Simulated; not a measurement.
Species: Pu+. Configuration: [Rn] 5f6 7s1 (the NIST ground configuration). Method: Dirac Kohn-Sham, BLYP, spin-unpolarised, spherical densities, point nucleus; open shells are shared between the two j in proportion to 2j + 1; computed with a radial shooting solver on a logarithmic mesh with Libxc functionals. Some entries of the table are withheld. Estimate them.

orbital     occ.  eigenvalue (eV)  <1/r> (bohr^-1)
1s1/2          2        -122118.9            128.1
2s1/2          2        -22996.37            32.51
2p1/2          2        -22183.09            32.37
2p3/2          4        -17916.98            23.36
3s1/2          2        -5847.585            11.79
3p1/2          2        -5479.325              (1)
3p3/2          4        -4490.681              (2)
3d3/2          4        -3915.265            9.191
3d5/2          6        -3717.279            8.722
4s1/2          2        -1511.390            5.052
4p1/2          2              (3)            4.935
4p3/2          4              (4)            4.116
4d3/2          4        -821.0611              (5)
4d5/2          6        -773.5181              (6)
4f5/2          6        -427.3691            3.515
4f7/2          8        -414.7487            3.453
5s1/2          2        -341.7167            2.256
5p1/2          2              (7)            2.142
5p3/2          4              (8)            1.835
5d3/2          4              (9)            1.613
5d5/2          6             (10)            1.549
6s1/2          2         -54.8029           0.9417
6p1/2          2         -35.9366           0.8288
6p3/2          4         -26.0413           0.6960
7s1/2          1          -8.9761           0.3324
5f5/2    2.57143          -8.4032           0.9814
5f7/2    3.42857          -7.3854           0.9473

Answer. 
(1) 3p1/2 <1/r> (bohr^-1): 11.67
(2) 3p3/2 <1/r> (bohr^-1): 9.287
(3) 4p1/2 eigenvalue (eV): -1344.703
(4) 4p3/2 eigenvalue (eV): -1084.130
(5) 4d3/2 <1/r> (bohr^-1): 3.938
(6) 4d5/2 <1/r> (bohr^-1): 3.773
(7) 5p1/2 eigenvalue (eV): -276.0245
(8) 5p3/2 eigenvalue (eV): -212.6747
(9) 5d3/2 eigenvalue (eV): -116.9841
(10) 5d5/2 eigenvalue (eV): -107.5813

The run behind this took 0.18 s of wall time on one thread (processor not recorded).
